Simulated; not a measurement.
Lv0.75+, configuration [Kr] 4d10 4f14 5s1.25 5p6 5d10 5f14 6s2 6p6 6d10 7s2 7p4 (fractional occupations, a model configuration). Calculated with a radial shooting solver on a logarithmic mesh with Libxc functionals: Dirac Kohn-Sham, LDA (Slater exchange, Perdew-Wang correlation), spin-unpolarised, spherical densities, finite nucleus; open shells fill j = l - 1/2 first; Fermi nuclear charge, rms radius 6.12 fm (estimated from 0.836 A^(1/3) + 0.57 fm).

Normalised radial functions P(r) = r R(r) (large component), r in bohr:

r	5f7/2
0.0008231	0.0000
0.00132	0.0000
0.002133	0.0000
0.003447	0.0000
0.005526	0.0001
0.00893	0.0004
0.01443	0.0024
0.02314	0.0121
0.03739	0.0547
0.06042	0.2008
0.09687	0.5265
0.1566	0.8281
0.253	0.3171
0.4056	-0.9788
0.6555	-1.3410
1.059	-0.5658
1.698	-0.0834
2.745	-0.0030
4.435	0.0000
7.111	0.0000

5f7/2: eigenvalue -135.46 eV, 1 radial node at r = 0.286 bohr, <r> = 0.641 bohr, 90 % of the charge inside 0.955 bohr.

The run behind this took 0.27 s on one thread of Arm Neoverse N1. The host was shared, so the time is rough.
